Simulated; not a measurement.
Reactions of C2H5BF2O, SMILES `BCOC(F)F`.

Isolated molecules relaxed with PBE0-D4/def2-TZVP; ΔE leaves out vibrations. CCSD(T)/CBS is the MP2 limit (def2-TZVPP, def2-QZVPP) plus CCSD(T) − MP2 in def2-TZVPP, frozen cores. This one scheme is used for every species. Functionals use def2-TZVPP. For Ga outer-core shells are correlated without core-valence functions, which leaves a few kJ/mol of doubt a bond. Scalar relativity is left out up to krypton. One conformer a species, not always the lowest. Close contacts that the SMILES don't draw, and that count in the energies: O···B 1.68 Å in `BCO`.

```
                                                        reaction  PBE-D4 (kcal/mol)  r2SCAN-D4 (kcal/mol)  CCSD(T)/CBS(def2) (kcal/mol)
           `BCOC(F)F` + `FC[SiH2]F` → `BC(F)[SiH2]F` + `COC(F)F`               -6.1                  -6.0                          -5.0
                         `BCOC(F)F` + `SBS` → `BSBS` + `COC(F)F`              -19.2                 -19.0                         -19.7
                         `BCOC(F)F` + `OCF` → `BOCF` + `COC(F)F`              -31.4                 -32.4                         -33.0
                            `BCOC(F)F` + HCl → `FC(F)Cl` + `BCO`                5.9                   8.6                           9.8
               `BCOC(F)F` + `C[SiH2]O` → `C[SiH2]OC(F)F` + `BCO`               -0.9                   0.2                           1.2
      `BCOC(F)F` + `[CH3][GaH2]` → `B[CH2][GaH][CH3]` + `OC(F)F`              -31.5                 -31.0                         -32.5
                     `BCOC(F)F` + `CNCF` → `BN(C)CF` + `COC(F)F`              -34.1                 -34.3                         -35.4
           `BCOC(F)F` + `N[SiH](F)F` → `BN[SiH](F)F` + `COC(F)F`              -32.1                 -32.1                         -32.7
`BCOC(F)F` + `[CH3][GaH][F]` → `B[CH2][Ga]([CH3])[F]` + `OC(F)F`              -31.1                 -30.8                         -32.4
                             `BCOC(F)F` + H–F → `FCOC(F)F` + BH₃               15.1                  13.7                          15.3
```

Largest T1 diagnostic: 0.015, for `BSBS`.

Wall-clock times of runs on species here (2 to 12 atoms): PBE-D4/def2-TZVPP single point (25 runs), 0.2 to 7.5 s each on 2 to 4 threads; r2SCAN-D4/def2-TZVPP single point (25 runs), 0.5 to 7.5 s each on 2 to 4 threads; PBE0-D4/def2-TZVP relaxation (25 runs), 0.65 to 68 s each on 2 to 4 threads, plus one NVIDIA H100 GPU for one of the runs; PBE0-D4/def2-TZVP vibrational analysis (21 runs), 1.2 s to 2.2 min each on 2 to 4 threads, plus one NVIDIA H100 GPU for one of the runs. They ran on various AMD EPYC, Arm Neoverse and Intel Xeon processors (where recorded). Some hosts and some GPUs were shared with other jobs. The program was a development build.
